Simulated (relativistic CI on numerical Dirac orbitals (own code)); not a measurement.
## Am²⁺: sensitivity of the levels to the model

Base calculation: Dirac-Coulomb-Breit CI, KLI orbitals optimised for each configuration, a model potential for QED, valence Slater integrals scaled by 0.85, P86 correlation energy added to each configuration.

CI space (outside the closed core [Rn]): 5f⁷, 5f⁶7s, 5f⁵7s², 5f⁶8s. The list is cut by size and lacks configurations that can hold low levels.

Variants: (1) valence Slater integrals scaled by 0.75; (2) no correlation estimate; (3) QED terms removed; (4) configuration mixing switched off. Shifts of the energy above 5f⁷ ⁸S°7/2, in cm⁻¹, for the lowest level and the first level of each name with at least 55 % of one term (blank where a level changes its place among those of its configuration and J or its character, or is not in the variant):

```tsv
Level	Base	Δ(1)	Δ(2)	Δ(3)	Δ(4)
5f⁷ ⁸S°7/2	0.0	0.0	0.0	0.0	0.0
5f⁶7s ⁸F3/2	17816.0	-1614.6	-5850.2	-340.4	+7.1
5f⁶7s ⁸F5/2	20106.6	-1395.7	-5850.1	-356.6	+4.1
5f⁷ ⁶I°7/2	20954.4	-2833.4	-0.3	+14.2	+2.7
5f⁷ ⁶P°3/2	21579.9	-2550.4	-1.3	+1.0	+8.6
5f⁶7s ⁸F7/2	22196.3	-1335.5	-5850.1	-367.1	+2.3
5f⁷ ⁶I°9/2	22223.7	-2933.6	-0.2	+10.2	+1.7
5f⁶7s ⁶F3/2	22805.4	-1877.0	-5852.4	-344.4	+86.0
5f⁷ ⁶I°17/2	23293.2	-2846.5	-0.1	+2.9	+0.9
5f⁷ ⁶I°11/2	23516.1	-2746.9	-0.1	-0.8	+0.7
5f⁶7s ⁸F9/2	24060.0	-1368.6	-5850.0	-373.7	+1.2
5f⁷ ⁶I°13/2	24178.1	-2712.7	-0.1	-4.7	+0.4
5f⁷ ⁶I°15/2	24361.0	-2669.9	-0.1	-6.6	+0.2
5f⁶7s ⁶F5/2	25266.9	-1813.5	-5852.4	-356.4	+87.4
```

Correlation outside the listed configurations is missing or only estimated: errors of thousands of cm⁻¹ between configurations and terms are usual at this charge. Rates and lifetimes follow the computed energies and can be off by large factors. The fine structure of a lone outer electron comes out too small, for d and f at times inverted, and misplaced configurations move strength between like terms.

Ionisation energy from the two ground configurations alone: base 21.02 eV; valence Slater integrals scaled by 0.75 20.75 eV; no correlation estimate 19.66 eV; QED terms removed 21.01 eV. The NIST ASD value (semi-empirical) is 21.7 eV. The gap of more than 2 % comes from missing correlation, or from a tabulated value that is itself an estimate.

LS names give the leading component of a level, which can be under half, so a name can repeat, a term be missing and a line seem to break the LS rules.

Timing: 5 timed runs behind this took 1.2 to 1.3 s of wall time each (median 1.3 s), on one thread (processor not recorded).
